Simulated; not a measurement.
Reaction (substitution at a C–B bond): `CSB(C)O` + `CNCN` → `CNCNC` + `CSBO`

Gas-phase electronic energies from the program, PBE0-D4/def2-TZVP geometries. CCSD(T)/CBS is the MP2 limit (def2-TZVPP, def2-QZVPP) plus CCSD(T) − MP2 in def2-TZVPP, frozen cores. DFT in def2-TZVPP. Each species was taken in one conformer, which may not be the lowest.

| level | ΔE (kcal/mol) |
| --- | --- |
| ωB97M-V | 19.8 |
| HF/CBS(def2) | 17.4 |

Question: What does CCSD(T)/CBS give? (Estimate.)

Answer: Computed: +19.9 kcal/mol. The listed levels differ from it by -0.1, -2.5 kcal/mol.

Largest T1 diagnostic among the species: 0.013.

The D4 term adds +0.7 kcal/mol with B3LYP and +0.4 kcal/mol with PBE0; it sums over pairs of atoms, weighted by their polarisabilities, and B3LYP, whose exchange is more repulsive, gets the larger term. In def2-TZVPP, CCSD(T) changes the Hartree–Fock value by +1.7 kcal/mol (the triples alone add +0.1 kcal/mol) and MP2 changes it by +2.4 kcal/mol.

B3LYP here is the variant with VWN-RPA as its local correlation; programs differ in this.

CCSD(T)/CBS has its own doubt, a few kJ/mol and more with outer-core shells, so smaller differences from it don't rank the levels.

Wall times of runs on species here (9 to 15 atoms): PBE0-D4/def2-TZVPP single point (4 runs), 2.3 to 3.7 s each; CCSD(T)/def2-TZVPP single point (4 runs), 57 s to 8.4 min each. They ran on 2 to 4 threads of various Arm Neoverse and Intel Xeon processors. The hosts were shared with other jobs. The program was a development build.
